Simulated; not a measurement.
All-electron atom: Mc7+ in [Xe] 4f14 5d10 5f14 6s1 6p6 6d9 (not the ground configuration). All-electron calculation, scalar-relativistic Kohn-Sham, BLYP, spin-polarised, spherical densities, finite nucleus; open shells are filled with parallel spins first (spin-orbit coupling, left out, can overturn this in heavy ions); Fermi nuclear charge, rms radius 6.1 fm (estimated from 0.836 A^(1/3) + 0.57 fm). Program: a radial shooting solver on a logarithmic mesh with Libxc functionals.

X-ray form factor f0, the Fourier transform of the density (f0(0) = 108):

sin(theta)/lambda (1/angstrom)  f0 (electrons)
0.05                                   107.250
0.1                                    105.088
0.15                                   101.749
0.2                                     97.567
0.25                                    92.901
0.3                                     88.075
0.4                                     78.850
0.5                                     70.902
0.6                                     64.298
0.8                                     53.986
1                                       46.156
1.25                                    38.881
1.5                                     33.620
2                                       25.946

Timing: the calculation behind this took 0.48 s of wall time on one thread (processor not recorded).
